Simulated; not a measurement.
The first iterations of a band of CH7NSi2 (11 atoms, charge 0, multiplicity 1).

These are results of an electronic-structure code, UKS PBE-D4/def2-SVP, not measurements.

```yaml
movable_images: 7
climbing_image: yes
spring: 5.0 eV/Å²
optimiser: quadratic models (default)
start_path: through a guess of the saddle point
force_threshold: 0.05 eV/Å
iteration_limit: 60
end_points: relaxed
```

Image 0:

```xyz
11
Properties=species:S:1:pos:R:3
C -0.746 2.175 0.399
N -1.047 0.995 0.026
Si -0.366 -0.496 0.697
Si 0.908 -1.476 -1.022
H -0.030 2.426 1.226
H -1.208 3.057 -0.105
H -1.516 -1.393 1.063
H 0.492 -0.273 1.929
H 0.051 -1.732 -2.232
H 2.037 -0.557 -1.408
H 1.492 -2.783 -0.552
```

Image 8:

```xyz
11
Properties=species:S:1:pos:R:3
C -0.904 1.935 0.571
N -0.881 0.652 0.302
Si -0.110 -0.825 1.147
Si 0.929 -1.609 -0.841
H -0.215 2.328 1.334
H -1.614 2.609 0.067
H -1.549 0.371 -0.432
H 1.013 -0.035 1.826
H -0.150 -1.840 -1.878
H 1.955 -0.702 -1.483
H 1.592 -2.940 -0.593
```

| iteration | highest image above the first end (eV) | largest band force component (eV/Å) |
| --- | --- | --- |
| 1 | 4.092 | 10.964 |
| 2 | 2.988 | 4.007 |
| 3 | 2.467 | 1.755 |
| 4 | 2.380 | 2.205 |
| 5 | 2.356 | 0.918 |

Question: Does the band converge within its limit, and where does its top end?

Answer: It converged. It ended after 15 iterations with the highest image 2.150 eV above the first end. A vibrational analysis at the climbing image gives one clearly imaginary mode, 1386i cm⁻¹: a first-order saddle point. The orbitals stay closed-shell, which can raise the energy where a bond breaks towards radicals; this wasn't checked here.

Time of the run: 4.1 min on 2 threads of Arm Neoverse V2, with other jobs on the host, peak memory 0.16 GiB.
